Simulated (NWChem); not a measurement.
```csv
,SMILES,formula,geometry optimised at
A,N[Si]S,"SiNH3S, singlet",PBE0/def2-SVP
B,[OH][Ca][Br],CaHOBr,PBE-D3(BJ)/def2-SVP
C,N[Si]Cl,"SiNH2Cl, singlet",PBE0/def2-SVP
D,[Be]([NH2])[I],BeNH2I,PBE0/def2-SVP
```

Task: Rank by lowest singlet excitation energy, lowest first, as NWChem gives it at B3LYP/def2-SVPD, TDA; def2 core potentials past Kr. Flexible species stand in one conformer each, which need not be the lowest.

Result: B (4.18 eV), A (4.52 eV), C (4.80 eV), D (5.48 eV)
